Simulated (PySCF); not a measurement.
## Steps of a relaxation of [Bi(NCO)2]+

[Bi(NCO)2]+ (singlet). PySCF 2.14.0, RKS TPSS, Bi def2-SVP with ECP60, N def2-SVP, C def2-SVP, O def2-SVP; non-relativistic Hamiltonian with scalar-relativistic core potentials where named; density fitting; no spin-orbit coupling. Origin of the start: displaced along the imaginary mode. Columns: position (Å) and force (eV/Å). Energies are counted from the last step; some of the 16 steps are shown. Forces carry noise of the integration grid, about 0.01 to 0.03 eV/Å.

Run from Python with OMP_NUM_THREADS=2. Where DIIS fails, smearing, a level shift and second-order steps follow.
It took 83 s on 2 threads of Arm Neoverse V1, on a shared host, from the converged density of the start.

```xyz
7
step 0  E = 1.057 eV
Bi    0.0096   -0.0708    0.0000     0.01   -0.10    0.00
N    -0.0118    0.0867    2.1974     0.00    0.03    0.19
C    -0.0251    0.1851    3.4340     0.00   -0.01   -0.16
O    -0.0336    0.2477    4.6017     0.00    0.02   -0.20
N    -0.0118    0.0867   -2.1974     0.00    0.03   -0.19
C    -0.0251    0.1851   -3.4340     0.00   -0.01    0.16
O    -0.0336    0.2477   -4.6017     0.00    0.02    0.20
```

```xyz
7
step 5  E = 0.737 eV
Bi    0.1162   -0.8563    0.0000    -0.01    0.18    0.00
N     0.0157   -0.1160    2.0654    -0.05    0.35    0.63
C    -0.0457    0.3369    3.2333     0.04   -0.29   -0.95
O    -0.0938    0.6914    4.3503     0.02   -0.14   -0.67
N     0.0157   -0.1160   -2.0654    -0.05    0.35   -0.63
C    -0.0457    0.3369   -3.2333     0.04   -0.29    0.95
O    -0.0938    0.6914   -4.3503     0.02   -0.14    0.67
```

```xyz
7
step 10  E = 0.055 eV
Bi    0.1840   -1.3561    0.0000     0.02   -0.17    0.00
N     0.0090   -0.0664    1.6245    -0.04    0.28   -0.10
C    -0.0558    0.4113    2.7561     0.04   -0.26    0.35
O    -0.1109    0.8173    3.8521    -0.01    0.07   -0.44
N     0.0090   -0.0664   -1.6245    -0.04    0.28    0.10
C    -0.0558    0.4113   -2.7561     0.04   -0.26   -0.35
O    -0.1109    0.8173   -3.8521    -0.01    0.07    0.45
```

**Question.** Where does the relaxation end?

**Answer.** It converges at step 15 in C2v:
```xyz
7
step 15  E = 0
Bi    0.1960   -1.4448    0.0000
N     0.0052   -0.0385    1.5177
C    -0.0534    0.3935    2.6677
O    -0.1155    0.8516    3.7381
N     0.0052   -0.0385   -1.5177
C    -0.0534    0.3935   -2.6677
O    -0.1155    0.8516   -3.7381
```

**Question.** How did the contacts change?

**Answer.** 
| contact | start (Å) | end (Å) |
| --- | --- | --- |
| Bi1–N2 (NCO) | 2.203 | 2.078 |
| Bi1–N5 (NCO) | 2.203 | 2.078 |


No frequency check is given that shows the relaxed geometry to be a minimum.
